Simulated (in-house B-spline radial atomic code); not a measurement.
Configurations of Am³⁺, with energies counted from [Rn] (5f5/2)6. Method: Dirac-Hartree-Fock, average of each configuration as written, Fermi nucleus of rms radius 5.9048 fm. Calculated with a radial B-spline atomic code at the basis-set limit. Energies include first-order Breit, QED and recoil terms.

Occupations are held fixed; configurations that lie above the ionisation limit could autoionise.

| configuration | E - E(ref) (eV) | highest orbital | its <r> (bohr) |
| --- | --- | --- | --- |
| [Rn] (5f7/2)6 | 8.0056 | 5f7/2 | 1.235 |
| [Rn] (5f5/2)2 (5f7/2)3 (7p1/2)1 | 18.983 | 7p1/2 | 3.641 |
| [Rn] (5f5/2)3 (5f7/2)2 (8p1/2)1 | 27.239 | 8p1/2 | 6.475 |
| [Xe] 4f14 5d10 (5f5/2)1 (5f7/2)5 6s2 (6p1/2)2 (6p3/2)3 (7p1/2)1 | 37.181 | 7p1/2 | 3.672 |
| [Xe] 4f14 5d10 (5f5/2)6 6s2 (6p1/2)2 (6p3/2)3 (8f5/2)1 | 44.151 | 8f5/2 | 12.49 |
| [Xe] 4f14 5d10 (5f5/2)1 (5f7/2)5 6s2 (6p1/2)1 (6p3/2)4 (10p3/2)1 | 64.848 | 10p3/2 | 15.02 |

(1) Order these further configurations by energy, lowest first.
A. [Xe] 4f14 5d10 (5f5/2)3 (5f7/2)3 6s2 (6p1/2)1 (6p3/2)4 (10g9/2)1
B. [Rn] (5f5/2)5 (5f7/2)1
C. [Xe] 4f14 5d10 (5f5/2)1 (5f7/2)5 6s2 (6p1/2)1 (6p3/2)4 (9p3/2)1
D. [Rn] (5f5/2)3 (5f7/2)3
E. [Xe] 4f14 (5d3/2)4 (5d5/2)5 (5f5/2)5 (5f7/2)1 6s2 6p6 (8p3/2)1

(2) How far above the reference does [Xe] 4f14 (5d3/2)4 (5d5/2)5 (5f5/2)3 (5f7/2)3 6s2 6p6 (8g7/2)1 lie?

Results:

(1) B (2.7481 eV), D (6.5559 eV), C (62.625 eV), A (67.137 eV), E (135.14 eV).

(2) 149.34 eV; its least bound orbital is 8g7/2 with <r> = 21.31 bohr.

Run times: 13 timed runs behind this took 1.5 to 6 s of wall time each (median 1.7 s), on one thread (processor not recorded).
